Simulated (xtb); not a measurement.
xtb input (GFN1-xTB):

```bash
xtb mol.xyz --gfn 1 --opt tight --chrg 0 --uhf 0
```
mol.xyz:
```
16

C      2.80659309    -1.11498268    -0.24291156
C      1.59203099    -0.75606277    -0.65473605
Si     0.79899761     0.87553332    -0.24222778
C     -0.81673570     0.61044645     0.70756541
O     -1.67724189    -0.17452122    -0.10585595
C     -2.91917561    -0.44980261     0.50597464
H      3.24216024    -2.07747746    -0.49135408
H      3.42286956    -0.45847157     0.36279015
H      1.02469142    -1.46098656    -1.25798990
H      1.72438278     1.66285199     0.61162791
H      0.49641386     1.64147222    -1.47548052
H     -0.61636884     0.10292031     1.66301605
H     -1.28513414     1.57580172     0.95239555
H     -3.50081665    -1.05181152    -0.19108087
H     -3.46658440     0.47525440     0.72749182
H     -2.78592181    -1.00844073     1.44126564
```

End of the output:

```

optimized geometry written to: xtbopt.xyz

           -------------------------------------------------
          | TOTAL ENERGY              -20.369407062413 Eh   |
          | GRADIENT NORM               0.000071080654 Eh/α |
          | HOMO-LUMO GAP               4.523789379329 eV   |
           -------------------------------------------------

------------------------------------------------------------------------
------------------------------------------------------------------------
 total:
 SCF:
 ANC optimizer:
Note: The following floating-point exceptions are signalling: IEEE_DENORMAL
normal termination of xtb
```
